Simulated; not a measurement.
A set of 12 reactions (group exchange), with CCSD(T)/CBS values in kJ/mol:

| reaction | ΔE |
| --- | --- |
| `P[SiH2][GaH2]` + `[OH][GaH2]` → `[OH][GaH][GaH2]` + `[SiH3]P` | -24.0 |
| `C[Si](O)([AlH2])S` + `FC[SiH3]` → `F[CH]([AlH2])[SiH3]` + `C[SiH](O)S` | 11.3 |
| `FC[SiH2][SnH2][F]` + `N#CC(F)(F)F` → `N#C[SiH2]CF` + `[F][SnH2][C](F)(F)F` | -32.7 |
| `[OH][AlH2]` + `[CH3][Al]([OH])[CH2]Cl` → `[CH3][Al]([AlH2])[CH2]Cl` + `OO` | 621.9 |
| `CN(C)B(F)S` + `N=C=C[SiH3]` → `CC([SiH3])=C=N` + `CNB(F)S` | -19.1 |
| `[SiH3]NBS` + `[SiH3]O[SiH3]` → `[SiH3]O[SiH2]BS` + `N[SiH3]` | 118.3 |
| `[BH2][SnH2][C]#C` + `C=C=CC` → `BC(C)=C=C` + `C#[C][SnH3]` | -43.1 |
| `[SiH3]C(Cl)I` + `C[O][AlH][NH2]` → `[NH2][AlH][SiH3]` + `COC(Cl)I` | 182.8 |
| `O=C[CH2][ZnH]` + `ClCC1CO1` → `[ZnH][CH2]C1CO1` + `O=CCCl` | 21.8 |
| `N#[C][Ge]([F])([Cl])[Cl]` + `CC(C)(C)NN` → `CC(C)(C)[NH][Ge]([F])([Cl])[Cl]` + `N#CN` | -151.4 |
| `[CH3][Sn][Cl]` + `CC(=O)OC(C)C` → `CC(C)[O][Sn][Cl]` + `CC(C)=O` | -47.6 |
| `[BH2][GeH2][Cl]` + `CC(F)(Cl)Cl` → `[BH2][GeH2][F]` + `CC(Cl)(Cl)Cl` | 26.2 |

Isolated molecules relaxed with PBE0-D4/def2-TZVP; ΔE leaves out vibrations. CBS: MP2 limit from def2 TZ/QZ plus the TZ coupled-cluster correction, frozen cores. This one scheme is used for every species. Functionals use def2-TZVPP. B3LYP here is the variant with VWN-RPA as its local correlation; programs differ in this. def2 core potentials past Kr. For Ga, Ge, I, Sn outer-core shells are correlated without core-valence functions, which leaves a few kJ/mol of doubt a bond. Scalar relativity is left out up to krypton. One conformer a species, not always the lowest. Close contacts that the SMILES don't draw, and that count in the energies: S···Al 2.50 Å in `C[Si](O)([AlH2])S`; Cl···Al 2.60 Å in `[CH3][Al]([OH])[CH2]Cl`; Cl···Al 2.50 Å in `[CH3][Al]([AlH2])[CH2]Cl`.

Problem. Give the mean, mean absolute and largest difference (level minus CCSD(T)/CBS, kJ/mol) for: r2SCAN-D4, PBE0-D4, ωB97X-V, ωB97M-V, PBE, B3LYP, HF/def2-TZVPP, SCS-MP2/def2-TZVPP, CCSD/def2-TZVPP, CCSD(T)/def2-TZVPP, HF/def2-QZVPP, MP2/def2-QZVPP, HF/CBS(def2), CCSD/CBS(def2). (Estimate.)

Solution. Computed: 
```tsv
level	mean	mean absolute	largest
r2SCAN-D4	-0.2	8.0	-14.9
PBE0-D4	-1.5	12.0	-35.3
ωB97X-V	-1.1	5.1	-19.2
ωB97M-V	0.6	3.4	9.7
PBE	-4.0	13.9	-52.8
B3LYP	-0.3	5.8	11.4
HF/def2-TZVPP	5.7	11.3	23.0
SCS-MP2/def2-TZVPP	2.2	4.7	13.8
CCSD/def2-TZVPP	2.0	3.1	10.1
CCSD(T)/def2-TZVPP	0.7	3.8	-9.0
HF/def2-QZVPP	5.9	11.9	26.3
MP2/def2-QZVPP	2.7	7.0	33.6
HF/CBS(def2)	5.9	11.9	26.9
CCSD/CBS(def2)	1.2	2.4	6.6
```

The largest T1 diagnostic in the set is 0.016, for `O=C[CH2][ZnH]` (customary mark 0.02).

CCSD(T)/CBS is a level of theory with its own doubt, and the functionals carry their triple-zeta basis error, so these figures describe this set and don't rank the functionals.

Wall times of runs on species here (4 to 19 atoms): PBE0-D4/def2-TZVPP single point (48 runs), 0.45 to 7 s each on 2 to 6 threads, plus one NVIDIA H100 GPU for 5 of the runs; B97M-V/def2-TZVPP single point (39 runs), 1.6 to 19 s each on 2 to 6 threads, plus one NVIDIA H100 GPU for 2 of the runs; PBE0-D4/def2-TZVP relaxation (48 runs), 2.9 s to 3.5 min each on 2 to 6 threads, plus one NVIDIA H100 GPU for 7 of the runs; PBE0-D4/def2-TZVP vibrational analysis (35 runs), 4 s to 3.9 min each on 2 to 4 threads, plus one NVIDIA H100 GPU for one of the runs. They ran on various AMD EPYC, Arm Neoverse and Intel Xeon processors (where recorded). Some hosts and some GPUs were shared with other jobs. The program was a development build.
